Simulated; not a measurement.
Results of a calculation; reference values are marked as such.
Task: Isoelectronic series with 6 electrons, all held in the configuration [He] 2s2 2p2, which need not be the ground one along the series. Code: a radial shooting solver on a logarithmic mesh with Libxc functionals. Model: Dirac Kohn-Sham, PBE, spin-unpolarised, spherical densities, finite nucleus; open shells fill j = l - 1/2 first; Fermi nuclear charge, rms radius of each element as measured or else 0.836 A^(1/3) + 0.57 fm. Total energies (hartree) and orbital eigenvalues (eV):

ion,E (hartree),2p1/2,2s1/2
Rf98+,-19430.1226,-42575.81,-43075.84
Db99+,-19914.8247,-43701.01,-44204.30
Sg100+,-20410.5045,-44854.57,-45360.11
Bh101+,-20917.5484,-46037.67,-46544.26
Hs102+,-21436.6301,-47251.66,-47758.41
Mt103+,-21966.6738,-48497.35,-49000.24
Ds104+,-22509.6704,-49776.74,-50274.38
Rg105+,-23066.5507,-51091.57,-51583.10
Cn106+,-23636.5608,-52443.05,-52924.81
Mc109+,-25434.7633,-56737.79,-57170.66
Lv110+,-26065.0281,-58256.32,-58663.28
Ts111+,-26712.5745,-59822.71,-60199.08

Estimate the row of Fl108+.

Result: E (hartree) -24819.8028; 2p1/2 -55263.97; 2s1/2 -55716.46.

Time and hardware: 13 timed runs behind this took 0.06 to 5.5 s of wall time each (median 0.06 s), on one thread of Arm Neoverse N1. The hosts were shared with other jobs, which can slow a run.
